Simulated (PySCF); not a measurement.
## (H2In-mu-F)2: computed shieldings and shifts

(H2In-mu-F)2, F2H4In2.

Geometry:
```json
{"atom": "In1", "x (Å)": "0.097", "y (Å)": "-1.057", "z (Å)": "-1.339"}
{"atom": "H2", "x (Å)": "1.000", "y (Å)": "-0.330", "z (Å)": "-2.594"}
{"atom": "H3", "x (Å)": "-0.751", "y (Å)": "-2.492", "z (Å)": "-0.962"}
{"atom": "F4", "x (Å)": "-1.076", "y (Å)": "0.535", "z (Å)": "-0.506"}
{"atom": "In5", "x (Å)": "-0.065", "y (Å)": "1.035", "z (Å)": "1.317"}
{"atom": "H6", "x (Å)": "-0.971", "y (Å)": "0.283", "z (Å)": "2.556"}
{"atom": "H7", "x (Å)": "0.781", "y (Å)": "2.479", "z (Å)": "0.973"}
{"atom": "F8", "x (Å)": "1.123", "y (Å)": "-0.539", "z (Å)": "0.473"}
```

GIAO calculations in PySCF 2.14 on the PBE0-D3(BJ)/def2-SVP structure: isolated species, scalar relativity only through the core potential, equivalent atoms averaged; basis pcSseg-1 (def2-TZVP on In).

(1) Give the isotropic shieldings (ppm) with PBE0, wB97X-D.

(2) And the chemical shifts, against references computed in the same way?

(3) Which part of the shielding of F4/F8 depends on the functional?

Results:

(1) 
| atoms | environment | PBE0 | wB97X-D |
| --- | --- | --- | --- |
| F4/F8 | fluorine bonded to 2 In | 368.2 | 374.6 |
| H2/H3/H6/H7 | hydrogen on a In bonded to 2 F | 25.66 | 25.85 |
| HOMO–LUMO gap (eV) | – | 7.49 | 10.93 |

(2) 
```tsv
atoms	nucleus, reference	PBE0	wB97X-D
F4/F8	19F, CFCl3	-191.0	-187.4
H2/H3/H6/H7	1H, TMS	5.61	5.53
```

(3) Diamagnetic: PBE0 477, wB97X-D 477 ppm; paramagnetic: PBE0 -109, wB97X-D -102 ppm. The diamagnetic part, set mainly by inner electrons, hardly moves; the paramagnetic part goes with low-lying magnetically allowed excitations and carries the spread.

In is described by an effective core potential, so it has no shielding of its own here; spin–orbit effects on the atoms bonded to it, which can be large, are absent, and the values of these neighbours are rough. Unscaled 19F shifts against computed CFCl3 carry errors that often reach 10 to 50 ppm.

Wall time of the runs with 8 atoms in the input: wB97X-D/pcSseg-1 In:def2-TZVP NMR shielding, 40 s; PBE0/pcSseg-1 In:def2-TZVP NMR shielding, 44 s. They ran on one thread of AMD EPYC. The times give a sense of scale, and aren't a controlled comparison. The hosts were shared, so the times are rough.
